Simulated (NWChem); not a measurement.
System: Si2H2, singlet; SMILES of its parts [SiH].[SiH]

Input file for NWChem:

```
start job
memory heap 200 mb stack 900 mb global 1100 mb
geometry units angstroms noautoz
  Si     0.106867     1.049803     0.375267
  Si    -0.106867    -1.049803     0.375267
  H      1.424126     1.794458     0.374729
  H     -1.424126    -1.794458     0.374729
end
basis spherical
  * library 6-311++g**
end
dft
  xc xcamb88 1.00 lyp 0.81 vwn_5 0.19 hfexch 1.00
  cam 0.33 cam_alpha 0.19 cam_beta 0.46
  iterations 150
  vectors input atomic output neutral.movecs
end
task dft energy
charge 1
dft
  odft
  mult 2
  vectors input atomic output cation.movecs
end
task dft energy
```

Output (shortened):

```
             Northwest Computational Chemistry Package (NWChem) 7.3.0
             --------------------------------------------------------

 C2H symmetry detected

                             Geometry "geometry" -> ""
                             -------------------------

 Output coordinates in angstroms (scale by  1.889725989 to convert to a.u.)

  No.       Tag          Charge          X              Y              Z
 ---- ---------------- ---------- -------------- -------------- --------------
    1 Si                  14.0000    -0.07536985     1.05253327     0.00000000
    2 Si                  14.0000     0.07536985    -1.05253327     0.00000000
    3 H                    1.0000     1.09410608     2.01274595     0.00000000
    4 H                    1.0000    -1.09410608    -2.01274595     0.00000000

 Effective nuclear repulsion energy (a.u.)      63.6397689825

      Symmetry information
      --------------------

 Group name             C2h
 Group number             21
 Group order               4
 No. of unique centers     2

                                 NWChem DFT Module
                                 -----------------

 Summary of "ao basis" -> "ao basis" (spherical)
 ------------------------------------------------------------------------------
       Tag                 Description            Shells   Functions and Types
 ---------------- ------------------------------  ------  ---------------------
 Si                        6-311++g**               14       30   7s6p1d
 H                         6-311++g**                5        7   4s1p

      Symmetry analysis of basis
      --------------------------

        ag         28
        au          9
        bg          9
        bu         28

            General Information
            -------------------
          SCF calculation type: DFT
          Wavefunction type:  closed shell.
          No. of atoms     :     4
          No. of electrons :    30
           Alpha electrons :    15
            Beta electrons :    15
          Charge           :     0
          Spin multiplicity:     1
          Use of symmetry is: on ; symmetry adaption is: on
          Maximum number of iterations: 150
          AO basis - number of functions:    74
                     number of shells:    38
          Convergence on energy requested:  1.00D-06
          Convergence on density requested:  1.00D-05
          Convergence on gradient requested:  5.00D-04

              XC Information
              --------------
                     Hartree-Fock (Exact) Exchange  1.000
                   CAM-Becke88 Exchange Functional  1.000
                      VWN V Correlation Functional  0.190 local
              Lee-Yang-Parr Correlation Functional  0.810

           Range-Separation Parameters
           ---------------------------
           Alpha           :  0.19
           Beta            :  0.46
           Gamma           :  0.33
           Short-Range HF  :     F

             Grid Information
             ----------------
          Grid used for XC integration:  medium
          Radial quadrature: Mura-Knowles
          Angular quadrature: Lebedev.
          Tag              B.-S. Rad. Rad. Pts. Rad. Cut. Ang. Pts.
          ---              ---------- --------- --------- ---------
          Si                  1.10       88          14.0       590
          H                   0.35       45          15.0       434
          Grid pruning is: on
          Number of quadrature shells:   133
          Spatial weights used:  Erf1

      Superposition of Atomic Density Guess
      -------------------------------------

 Sum of atomic energies:        -578.67314463

      Non-variational initial energy
      ------------------------------

 Total energy =    -578.957096
 1-e energy   =    -928.562103
 2-e energy   =     285.965238
 HOMO         =      -0.192838
 LUMO         =      -0.092989

      Symmetry analysis of molecular orbitals - initial
      -------------------------------------------------

  Numbering of irreducible representations:

     1 ag          2 au          3 bg          4 bu

  Orbital symmetries:

     1 bu          2 ag          3 ag          4 bu          5 ag
     6 bu          7 ag          8 bu          9 au         10 bg
    11 ag         12 bu         13 ag         14 bu         15 au
    16 ag         17 bg         18 bu         19 ag         20 bu
    21 bu         22 au         23 ag         24 ag         25 ag

   convergence    iter        energy       DeltaE   RMS-Dens  Diis-err
 ---------------- ----- ----------------- --------- --------- ---------
 d= 0,ls=0.0,diis     1   -580.0430533373 -6.44D+02  4.90D-03  8.62D-01
 d= 0,ls=0.0,diis     2   -580.0700081858 -2.70D-02  1.66D-03  6.15D-03
 d= 0,ls=0.0,diis     3   -580.0706085766 -6.00D-04  3.64D-04  2.08D-03
 d= 0,ls=0.0,diis     4   -580.0707523293 -1.44D-04  1.24D-04  1.12D-05
 d= 0,ls=0.0,diis     5   -580.0707563202 -3.99D-06  3.62D-05  1.03D-06
 d= 0,ls=0.0,diis     6   -580.0707567604 -4.40D-07  8.93D-06  1.01D-07

         Total DFT energy =     -580.070756760352
      One electron energy =     -929.886331156463
           Coulomb energy =      328.605524006249
    Exchange-Corr. energy =      -42.429718592613
 Nuclear repulsion energy =       63.639768982475

 Numeric. integr. density =       30.000010817202

                  Occupations of the irreducible representations
                  ----------------------------------------------

                     irrep           alpha         beta
                     --------     --------     --------
                     ag                6.0          6.0
                     au                2.0          2.0
                     bg                1.0          1.0
                     bu                6.0          6.0

                       DFT Final Molecular Orbital Analysis
                       ------------------------------------

 Vector   13  Occ=2.000000D+00  E=-4.106766D-01  Symmetry=ag
              MO Center=  1.0D-14,  1.0D-14,  1.1D-15, r^2= 4.0D+00
   Bfn.  Coefficient  Atom+Function         Bfn.  Coefficient  Atom+Function
  ----- ------------  ---------------      ----- ------------  ---------------
    17      0.223974  1 Si py                47     -0.223974  2 Si py
    62      0.209326  3 H  s                 69      0.209326  4 H  s
    63      0.161259  3 H  s                 70      0.161259  4 H  s
    14      0.133157  1 Si py                44     -0.133157  2 Si py
    61      0.122274  3 H  s                 68      0.122274  4 H  s

 Vector   14  Occ=2.000000D+00  E=-3.040932D-01  Symmetry=bu
              MO Center= -1.9D-14,  1.1D-14, -1.7D-15, r^2= 3.6D+00
   Bfn.  Coefficient  Atom+Function         Bfn.  Coefficient  Atom+Function
  ----- ------------  ---------------      ----- ------------  ---------------
     6      0.309996  1 Si s                 36     -0.309996  2 Si s
    16     -0.270762  1 Si px                46     -0.270762  2 Si px
     5      0.246374  1 Si s                 35     -0.246374  2 Si s
    19     -0.130427  1 Si px                49     -0.130427  2 Si px
     4     -0.128938  1 Si s                 34      0.128938  2 Si s

 Vector   15  Occ=2.000000D+00  E=-2.592676D-01  Symmetry=au
              MO Center= -5.7D-16,  8.7D-15,  6.2D-15, r^2= 3.2D+00
   Bfn.  Coefficient  Atom+Function         Bfn.  Coefficient  Atom+Function
  ----- ------------  ---------------      ----- ------------  ---------------
    18      0.352116  1 Si pz                48      0.352116  2 Si pz
    21      0.199767  1 Si pz                51      0.199767  2 Si pz
    15      0.146650  1 Si pz                45      0.146650  2 Si pz
    12     -0.116282  1 Si pz                42     -0.116282  2 Si pz
     9     -0.067041  1 Si pz                39     -0.067041  2 Si pz

 Vector   16  Occ=0.000000D+00  E=-9.196510D-02  Symmetry=ag
              MO Center= -4.1D-16,  5.6D-15, -9.3D-15, r^2= 5.1D+00
   Bfn.  Coefficient  Atom+Function         Bfn.  Coefficient  Atom+Function
  ----- ------------  ---------------      ----- ------------  ---------------
     6      0.271970  1 Si s                 36      0.271970  2 Si s
    17      0.238616  1 Si py                47     -0.238616  2 Si py
    16     -0.229423  1 Si px                46      0.229423  2 Si px
    22      0.207329  1 Si s                 52      0.207329  2 Si s
    20      0.192706  1 Si py                50     -0.192706  2 Si py

 Vector   17  Occ=0.000000D+00  E=-2.814914D-02  Symmetry=bg
              MO Center=  5.5D-16, -9.0D-15,  1.0D-15, r^2= 5.8D+00
   Bfn.  Coefficient  Atom+Function         Bfn.  Coefficient  Atom+Function
  ----- ------------  ---------------      ----- ------------  ---------------
    21      0.404128  1 Si pz                51     -0.404128  2 Si pz
    18      0.348012  1 Si pz                48     -0.348012  2 Si pz
    25      0.310786  1 Si pz                55     -0.310786  2 Si pz
    15      0.138837  1 Si pz                45     -0.138837  2 Si pz
    12     -0.106696  1 Si pz                42      0.106696  2 Si pz

 Vector   18  Occ=0.000000D+00  E= 1.877104D-02  Symmetry=bu
              MO Center= -4.9D-15,  2.9D-15, -3.8D-18, r^2= 1.3D+01
   Bfn.  Coefficient  Atom+Function         Bfn.  Coefficient  Atom+Function
  ----- ------------  ---------------      ----- ------------  ---------------
    22      3.870512  1 Si s                 52     -3.870512  2 Si s
    24     -1.270014  1 Si py                54     -1.270014  2 Si py
    64     -1.111863  3 H  s                 71      1.111863  4 H  s
     6      0.568546  1 Si s                 36     -0.568546  2 Si s
    23      0.395532  1 Si px                53      0.395532  2 Si px

     Multipole analysis of the density
     ---------------------------------

[...]
```

Level: CAM-B3LYP/6-311++G** (spherical d), vertical spin-unrestricted ions. Low-valent species are run as closed-shell singlets; no triplet was tried in these runs. Structure relaxed at the PBE-D3(BJ)/def2-SVP level.
